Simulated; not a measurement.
Reactions of CH4ClFGe (`F[CH2][GeH2][Cl]`).

Program: an electronic-structure code. Geometries: PBE0-D4/def2-TZVP. ΔE: electronic, gas phase. CCSD(T)/CBS adds triple-zeta CCSD(T) − MP2 to the extrapolated MP2 energy (def2 sets, frozen cores). This one scheme is used for every species, atoms too. Functionals use def2-TZVPP. No spin–orbit coupling; open shells (•) take unrestricted orbitals. Spin–orbit coupling would lower the free atoms: a little for F. For Ge outer-core shells are correlated without core-valence functions, so the limit isn't a true one: a few kJ/mol of doubt a bond, and 10 to 20 or more in all where bonds break to atoms. Scalar relativity is left out up to krypton. One conformer a species, not always the lowest.

```csv
reaction,CCSD(T)/CBS(def2) (kJ/mol)
`F[CH2][GeH2][Cl]` + `F[Si](F)(S)Cl` → `F[Si](F)(Cl)[S][GeH2][Cl]` + `CF`,-82
`F[CH2][GeH2][Cl]` → `[CH2][GeH2][Cl]`• + F•,454
`F[CH2][GeH2][Cl]` + CH₃NH₂ → `C[NH][GeH2][Cl]` + `CF`,?
`F[CH2][GeH2][Cl]` + `OCF` → `FCOCF` + `[Cl][GeH3]`,14
`F[CH2][GeH2][Cl]` + `F[CH2][GeH3]` → `FC[CH](F)[GeH3]` + `[Cl][GeH3]`,?
`F[CH2][GeH2][Cl]` + `N[SiH](F)Cl` → `F[SiH](Cl)[NH][GeH2][Cl]` + `CF`,-52
```

Task: Fill in the missing values. (An estimate is asked.)

Result: The calculation gave: `F[CH2][GeH2][Cl]` + CH₃NH₂ → `C[NH][GeH2][Cl]` + `CF`: -50.2 kJ/mol; `F[CH2][GeH2][Cl]` + `F[CH2][GeH3]` → `FC[CH](F)[GeH3]` + `[Cl][GeH3]`: -9.2 kJ/mol.

Largest T1 diagnostic: 0.012, for `FCOCF`.

Wall-clock times of runs on species here (5 to 11 atoms): PBE0-D4/def2-TZVPP single point (14 runs), 0.55 to 4.6 s each on 2 to 4 threads, plus one NVIDIA H100 GPU for 2 of the runs; PBE0-D4/def2-TZVP vibrational analysis (10 runs), 7.5 s to 2.3 min each on 2 to 4 threads. They ran on various AMD EPYC, Arm Neoverse and Intel Xeon processors (where recorded). Some hosts and some GPUs were shared with other jobs. The program was a development build.
